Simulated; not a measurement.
Calculated with an electronic-structure code (gas phase, PBE0-D4/def2-TZVP geometries, no zero-point term in ΔE). CBS: MP2 limit from def2 TZ/QZ plus the TZ coupled-cluster correction, frozen cores. Functionals use def2-TZVPP. B3LYP here is the variant with VWN-RPA as its local correlation; programs differ in this. HSE06 is defined as in plane-wave codes. Scalar relativity is left out up to krypton. One conformer a species, not always the lowest.

Reaction (cleavage of the Si–Zn bond): `[NH2][Zn][SiH2]F` + `BCS` → `BCS[SiH2]F` + `[NH2][ZnH]`

```csv
level,ΔE (kcal/mol),difference from CCSD(T)/CBS
LDA (SPW92),-12.3,0.8
PBE-D4,-11.7,1.4
revPBE-D4,-12.7,0.4
BLYP-D4,-12.3,0.8
r2SCAN-D4,-13.6,-0.5
B97M-V,-14.6,-1.5
PBE0-D4,-12.5,0.6
B3LYP-D4,-12.8,0.3
r2SCANh-D4,-13.7,-0.6
r2SCAN0-D4,-13.8,-0.7
HSE06-D4,-12.5,0.6
BHLYP-D4,-13.5,-0.4
CAM-B3LYP-D4,-13.0,0.1
ωB97X-V,-13.1,0.0
ωB97M-V,-13.4,-0.3
B2PLYP,-12.8,0.3
PBE,-10.7,2.4
revPBE,-10.1,3.0
BLYP,-10.1,3.0
r2SCAN,-13.4,-0.3
PBE0,-11.6,1.5
B3LYP,-11.1,2.0
r2SCANh,-13.4,-0.3
r2SCAN0,-13.5,-0.4
HSE06,-11.6,1.5
BHLYP,-12.2,0.9
RPA@PBE/def2-TZVPP,-13.3,-0.2
HF/def2-SVP,-11.4,1.7
MP2/def2-SVP,-13.4,-0.3
CCSD/def2-SVP,-11.2,1.9
CCSD(T)/def2-SVP,-11.5,1.6
MP2/def2-TZVPP,-15.5,-2.4
SCS-MP2/def2-TZVPP,-14.7,-1.6
CCSD/def2-TZVPP,-13.2,-0.1
CCSD(T)/def2-TZVPP,-13.6,-0.5
HF/def2-QZVPP,-13.1,0.0
SCS-MP2/def2-QZVPP,-14.4,-1.3
HF/CBS(def2),-13.1,0.0
MP2/CBS(def2),-15.0,-1.9
CCSD/CBS(def2),-12.7,0.4
CCSD(T)/CBS,-13.1,0
```

**Question.** What do rigid-rotor, harmonic-oscillator terms from PBE0-D4/def2-TZVP frequencies (298.15 K, 1 bar) make of the CCSD(T)/CBS value? (Estimate.)

**Answer.** The calculation gave: ΔZPE = -0.2 kcal/mol, ΔH = -13.8 kcal/mol, ΔS = -28 J/(mol·K), ΔG = -11.8 kcal/mol. Modes under 50 cm⁻¹ make the entropy rough.

Largest T1 diagnostic among the species: 0.016.

The D4 term adds −1.7 kcal/mol with B3LYP and −0.9 kcal/mol with PBE0; it sums over pairs of atoms, weighted by their polarisabilities, and B3LYP, whose exchange is more repulsive, gets the larger term. From PBE to PBE0 (25 % exact exchange), in def2-TZVPP and without D4, ΔE moves by −0.9 kcal/mol.

CCSD(T)/CBS has its own doubt, a few kJ/mol, so smaller differences from it don't rank the levels.

Wall times of runs on species here (5 to 11 atoms): revPBE-D4/def2-TZVPP single point (4 runs), 0.9 to 1.8 s each; PBE0-D4/def2-TZVPP single point (4 runs), 1.3 to 3.6 s each; B3LYP-D4/def2-TZVPP single point (4 runs), 1.8 to 6 s each; r2SCANh-D4/def2-TZVPP single point (4 runs), 2.3 to 4.7 s each; MP2/def2-QZVPP single point (2 runs), 12 to 25 s each; CCSD(T)/def2-TZVPP single point (2 runs), 23 s to 3 min each. They ran on 2 to 4 threads of Arm Neoverse V1 or Arm Neoverse V2 (where recorded). Some hosts were shared, and the program was a development build.
